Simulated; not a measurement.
`OC(F)[SeH]` + NH₃ → `NC(F)[SeH]` + H₂O  (substitution at a C–O bond)

Computed with an electronic-structure code on PBE0-D4/def2-TZVP structures; ΔE is electronic, products minus reactants. CBS: MP2 limit from def2 TZ/QZ plus the TZ coupled-cluster correction, frozen cores. This one scheme is used for every species. DFT in def2-TZVPP. B3LYP here is the variant with VWN-RPA as its local correlation; programs differ in this. For Se outer-core shells are correlated without core-valence functions, which leaves a few kJ/mol of doubt a bond. Scalar relativity is left out up to krypton. One conformer a species, not always the lowest.

```tsv
level	ΔE (kJ/mol)	difference from CCSD(T)/CBS
revPBE-D4	-1.0	2.2
BLYP-D4	1.4	4.6
B97M-V	5.1	8.3
B3LYP-D4	0.4	3.6
ωB97X-V	2.4	5.6
B2PLYP	1.4	4.6
PBE-QIDH	-1.3	1.9
PBE	2.4	5.6
PBE0	0.6	3.8
B3LYP	3.0	6.2
r2SCANh	2.4	5.6
BHLYP	2.2	5.4
HF/def2-SVP	7.9	11.1
CCSD/def2-SVP	6.9	10.1
SCS-MP2/def2-TZVPP	-0.6	2.6
SCS-MP2/def2-QZVPP	-2.9	0.3
CCSD(T)/CBS	-3.2	0
```

Largest T1 diagnostic among the species: 0.011.

Leaving LDA and LC-ωPBE aside and taking each functional with its dispersion term where it has one, the values spread over 6.4 kJ/mol, from PBE-QIDH to B97M-V. At CCSD(T), def2-SVP lies +10.8 kJ/mol from the extrapolated value and def2-TZVPP +3.7 kJ/mol.

CCSD(T)/CBS has its own doubt, a few kJ/mol and more with outer-core shells, so smaller differences from it don't rank the levels.

Wall times of runs on species here (3 to 8 atoms): BLYP-D4/def2-TZVPP single point (4 runs), 0.2 to 7 s each; B3LYP-D4/def2-TZVPP single point (4 runs), 0.25 to 14 s each; CCSD(T)/def2-QZVPP single point (2 runs), 1.4 to 10 s each; PBE0-D4/def2-TZVP vibrational analysis (4 runs), 0.8 s to 5.5 min each. They ran on 2 threads of various AMD EPYC and Intel Xeon processors (where recorded). Some hosts were shared with other jobs. The program was a development build.
